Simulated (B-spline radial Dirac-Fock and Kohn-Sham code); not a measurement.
Model: multi-electron Dirac-Fock with separately optimised hole states, Breit and Lamb-shift corrections added in first order. Program: an atomic code on a B-spline grid. Correlation energy is missing from these numbers.

Question: An atom or ion in its tabulated ground configuration has these computed binding energies (the last is its least bound level). Which is it?

```csv
level,binding energy (eV)
K,113256.4
M1,6012.0
N1,2010.9
N4,1366.5
N5,1325.5
N6,983.7
"O2,3",758.3
```

Answer: Pa²⁵⁺: Z = 91 with 66 electrons, [Kr] 4d10 4f14 5s2 5p4. The hydrogen-like estimate √(E/Ry) = 91.2 for the K level lies 0.2 above Z (screening lowers it, relativity raises it); the outermost level, at 758.3 eV, points to the charge.

Question: An atom or ion in its tabulated ground configuration has these computed binding energies (the last is its least bound level). Which is it?

```
level  binding energy (eV)
   1s              26727.4
   3s                790.2
3p1/2                671.2
3d3/2                427.6
4d3/2                26.10
4d5/2                25.41
   5s                15.54
```

Answer: Cd⁺: Z = 48 with 47 electrons, [Kr] 4d10 5s1. The hydrogen-like estimate √(E/Ry) = 44.3 for the K level lies 3.7 below Z (screening lowers it, relativity raises it); the outermost level, at 15.54 eV, points to the charge.

Question: Identify the element and charge state from the binding energies below (tabulated ground configuration; the least bound level is included).

```csv
level,binding energy (eV)
K,122357.0
L2,22841.2
L3,18630.2
M2,6123.8
N3,1677.9
N6,985.9
"O4,5",597.9
```

Answer: Pu²³⁺: Z = 94 with 71 electrons, [Xe] 4f14 5d3. The hydrogen-like estimate √(E/Ry) = 94.8 for the K level lies 0.8 above Z (screening lowers it, relativity raises it); the outermost level, at 597.9 eV, points to the charge.
